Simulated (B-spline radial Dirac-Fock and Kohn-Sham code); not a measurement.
Elastic scattering of 31.8 keV electrons by atomic livermorium

The computed values come from an atomic code on a B-spline grid: relativistic (Dirac) partial waves in the static field of the Dirac-Fock atom with Furness-McCarthy exchange, without polarisation or absorption potentials.

```
θ (°)  dσ/dΩ (a₀²/sr)  Sherman function
    5            12.1             0.000
   10            1.49             0.001
   15           0.439             0.008
   20           0.179             0.014
   25          0.0915             0.006
   30          0.0542            -0.019
   35          0.0351            -0.051
   40          0.0240            -0.079
   45          0.0171            -0.087
   50          0.0125            -0.066
   55         0.00925            -0.012
   60         0.00698             0.072
   65         0.00532             0.179
   70         0.00411             0.295
   75         0.00321             0.401
   80         0.00254             0.474
   85         0.00206             0.484
   90         0.00172             0.410
   95         0.00150             0.243
  100         0.00139             0.007
  105         0.00136            -0.247
  110         0.00140            -0.464
  115         0.00151            -0.611
  120         0.00166            -0.685
  125         0.00184            -0.700
  130         0.00205            -0.676
  135         0.00228            -0.626
  140         0.00251            -0.562
  145         0.00273            -0.492
  150         0.00294            -0.420
  155         0.00313            -0.347
  160         0.00329            -0.275
  165         0.00342            -0.205
  170         0.00352            -0.136
  175         0.00357            -0.068
```

The total elastic cross section is 2.43 a₀², the first transport cross section 0.0506 a₀² and the second, weighted with (3/2) sin²θ, 0.0891 a₀². The mean deflection is ⟨1 − cos θ⟩ = 0.0208, and 0.51 % of the collisions scatter beyond 90°.

On this grid of angles the cross section has a minimum near 105°.
